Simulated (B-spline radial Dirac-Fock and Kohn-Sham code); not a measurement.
Magnetic form factor of the 4f shell of At²⁹⁺

System: the At²⁹⁺ ion, configuration [Kr] 4d10 4f10.

These are calculated numbers from an atomic code on a B-spline grid; the model is configuration-average Dirac-Fock orbitals. ⟨j_K⟩ is the integral of the 4f radial density with the spherical Bessel function j_K(4πsr), s = sin θ/λ.

Hund's rules give S = 2, L = 6, J = 8 for 4f10, so g = 1.250, and the dipole approximation is F = ⟨j0⟩ + C₂⟨j2⟩ with C₂ = (2 − g)/g = 0.600.

```
s (Å⁻¹)    ⟨j0⟩    ⟨j2⟩    ⟨j4⟩    ⟨j6⟩  F (dipole)
      0  1.0000  0.0000  0.0000  0.0000      1.0000
   0.05  0.9970  0.0012  0.0000  0.0000      0.9977
    0.1  0.9880  0.0048  0.0000  0.0000      0.9909
   0.15  0.9733  0.0106  0.0000  0.0000      0.9797
    0.2  0.9530  0.0186  0.0001  0.0000      0.9642
   0.25  0.9276  0.0285  0.0003  0.0000      0.9447
    0.3  0.8974  0.0401  0.0007  0.0000      0.9215
   0.35  0.8630  0.0531  0.0012  0.0000      0.8948
    0.4  0.8249  0.0672  0.0021  0.0000      0.8652
   0.45  0.7837  0.0821  0.0032  0.0001      0.8330
    0.5  0.7401  0.0974  0.0047  0.0001      0.7985
    0.6  0.6479  0.1281  0.0089  0.0004      0.7248
    0.7  0.5532  0.1570  0.0149  0.0009      0.6474
    0.8  0.4601  0.1821  0.0227  0.0018      0.5694
    0.9  0.3723  0.2020  0.0321  0.0032      0.4935
      1  0.2921  0.2160  0.0426  0.0053      0.4217
    1.1  0.2212  0.2239  0.0538  0.0080      0.3555
    1.2  0.1604  0.2259  0.0652  0.0115      0.2959
    1.4  0.0684  0.2152  0.0861  0.0204      0.1975
    1.6  0.0110  0.1908  0.1020  0.0310      0.1255
```

Radial moments of the shell: ⟨r²⟩ = 0.1632, ⟨r⁴⟩ = 0.04443, ⟨r⁶⟩ = 0.01832 in powers of bohr.
